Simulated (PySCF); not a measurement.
C$_{2}$H$_{4}$N (SMILES C1C[N]1), doublet, at a GFN2-xTB geometry; CCSD/STO-3G run with PySCF.

PySCF was given this input:
```python
from pyscf import gto, scf, cc

mol = gto.Mole()
mol.atom = '''
    C    -0.00027799   -0.32272570    0.73955047
    N     0.02222337    0.88028730   -0.00224686
    C    -0.01610192   -0.32609726   -0.73789441
    H    -0.90694510   -0.54143366    1.29428837
    H    -0.93443179   -0.54729018   -1.27208211
    H     0.90578975   -0.58724649    1.27497792
    H     0.87830306   -0.59310302   -1.29139256
'''
mol.basis = 'sto-3g'
mol.spin = 1
mol.verbose = 4
mol.build()

mf = scf.UHF(mol)
mf.kernel()

mycc = cc.CCSD(mf)
mycc.conv_tol = 1e-9
mycc.kernel()
print('E(CCSD) = %.10f' % mycc.e_tot)
```

It wrote (shortened):

```
PySCF version 2.14.0

[INPUT] verbose = 4
[INPUT] num. atoms = 7
[INPUT] num. electrons = 23
[INPUT] charge = 0
[INPUT] spin (= nelec alpha-beta = 2S) = 1
[INPUT] symmetry False subgroup None
[INPUT] Mole.unit = angstrom
[INPUT] Symbol           X                Y                Z      unit          X                Y                Z       unit  Magmom
[INPUT]  1 C     -0.000277990000  -0.322725700000   0.739550470000 AA   -0.000525324965  -0.609863186359   1.397547843593 Bohr   0.0
[INPUT]  2 N      0.022223370000   0.880287300000  -0.002246860000 AA    0.041996082865   1.663501907933  -0.004245950040 Bohr   0.0
[INPUT]  3 C     -0.016101920000  -0.326097260000  -0.737894410000 AA   -0.030428218880  -0.616234511371  -1.394418343748 Bohr   0.0
[INPUT]  4 H     -0.906945100000  -0.541433660000   1.294288370000 AA   -1.713877849016  -1.023161332021   2.445850545510 Bohr   0.0
[INPUT]  5 H     -0.934431790000  -0.547290180000  -1.272082110000 AA   -1.765820165187  -1.034228550864  -2.403886795859 Bohr   0.0
[INPUT]  6 H      0.905789750000  -0.587246490000   1.274977920000 AA    1.711694553938  -1.109735033712   2.409359083668 Bohr   0.0
[INPUT]  7 H      0.878303060000  -0.593103020000  -1.291392560000 AA    1.659752237767  -1.120802271452  -2.440378257701 Bohr   0.0

nuclear repulsion = 70.0080687172569
number of shells = 13
number of NR pGTOs = 57
number of NR cGTOs = 19
basis = sto-3g
ecp = {}

******** <class 'pyscf.scf.uhf.UHF'> ********
method = UHF
initial guess = minao
damping factor = 0
level_shift factor = 0
DIIS = <class 'pyscf.scf.diis.CDIIS'>
diis_start_cycle = 1
diis_space = 8
diis_damp = 0
SCF conv_tol = 1e-09
SCF conv_tol_grad = None
SCF max_cycles = 50
direct_scf = True
direct_scf_tol = 1e-13
number electrons alpha = 12  beta = 11
Set gradient conv threshold to 3.16228e-05
init E= -131.427083707627

cycle= 1 E= -130.745714797922  delta_E= 0.681  |g|= 0.228  |ddm|= 2.37
cycle= 2 E= -130.790450605775  delta_E= -0.0447  |g|= 0.0791  |ddm|= 0.342
cycle= 3 E= -130.795553022103  delta_E= -0.0051  |g|= 0.0255  |ddm|= 0.12
cycle= 4 E= -130.796476803185  delta_E= -0.000924  |g|= 0.00764  |ddm|= 0.0545
cycle= 5 E= -130.796586272618  delta_E= -0.000109  |g|= 0.00415  |ddm|= 0.019
cycle= 6 E= -130.7966344358  delta_E= -4.82e-05  |g|= 0.00121  |ddm|= 0.0191
cycle= 7 E= -130.796638434349  delta_E= -4e-06  |g|= 0.000283  |ddm|= 0.00647
cycle= 8 E= -130.796638578079  delta_E= -1.44e-07  |g|= 0.000102  |ddm|= 0.000958
cycle= 9 E= -130.796638597638  delta_E= -1.96e-08  |g|= 1.78e-05  |ddm|= 0.000382
cycle= 10 E= -130.796638598188  delta_E= -5.5e-10  |g|= 3.13e-06  |ddm|= 6.45e-05
Extra cycle  E= -130.796638598201  delta_E= -1.29e-11  |g|= 1.55e-06  |ddm|= 6.56e-06
converged SCF energy = -130.796638598201  <S^2> = 0.76070517  2S+1 = 2.0106767

******** <class 'pyscf.cc.uccsd.UCCSD'> ********
CC2 = 0
CCSD nocc = (np.int64(12), np.int64(11)), nmo = (19, 19)
max_cycle = 50
direct = 0
conv_tol = 1e-09
conv_tol_normt = 1e-06
diis_space = 6
diis_start_cycle = 0
diis_start_energy_diff = 1e+09
Init t2, MP2 energy = -0.133743549240691
Init E_corr(UCCSD) = -0.13374354924285
cycle = 1  E_corr(UCCSD) = -0.161544600262573  dE = -0.027801051  norm(t1,t2) = 0.0637116
cycle = 2  E_corr(UCCSD) = -0.170163832861522  dE = -0.0086192326  norm(t1,t2) = 0.0253306
cycle = 3  E_corr(UCCSD) = -0.175795538873249  dE = -0.00563170601  norm(t1,t2) = 0.0122961
cycle = 4  E_corr(UCCSD) = -0.175867509752752  dE = -7.19708795e-05  norm(t1,t2) = 0.00334543
cycle = 5  E_corr(UCCSD) = -0.175906302313085  dE = -3.87925603e-05  norm(t1,t2) = 0.00112877
cycle = 6  E_corr(UCCSD) = -0.175912952401994  dE = -6.65008891e-06  norm(t1,t2) = 0.000384263
cycle = 7  E_corr(UCCSD) = -0.17591172997214  dE = 1.22242985e-06  norm(t1,t2) = 0.000114395
cycle = 8  E_corr(UCCSD) = -0.175913417446801  dE = -1.68747466e-06  norm(t1,t2) = 2.62663e-05
cycle = 9  E_corr(UCCSD) = -0.175914142613822  dE = -7.25167021e-07  norm(t1,t2) = 1.10562e-05
cycle = 10  E_corr(UCCSD) = -0.175913953104423  dE = 1.89509398e-07  norm(t1,t2) = 3.06516e-06
cycle = 11  E_corr(UCCSD) = -0.175913840081608  dE = 1.13022815e-07  norm(t1,t2) = 1.17688e-06
cycle = 12  E_corr(UCCSD) = -0.175913838611475  dE = 1.47013318e-09  norm(t1,t2) = 4.25951e-07
cycle = 13  E_corr(UCCSD) = -0.175913855241452  dE = -1.66299768e-08  norm(t1,t2) = 1.40997e-07
cycle = 14  E_corr(UCCSD) = -0.17591385883293  dE = -3.59147795e-09  norm(t1,t2) = 4.84808e-08
cycle = 15  E_corr(UCCSD) = -0.175913859066264  dE = -2.33334241e-10  norm(t1,t2) = 2.88431e-08
UCCSD converged
E(UCCSD) = -130.9725524572675  E_corr = -0.1759138590662641
E(CCSD) = -130.9725524573
```
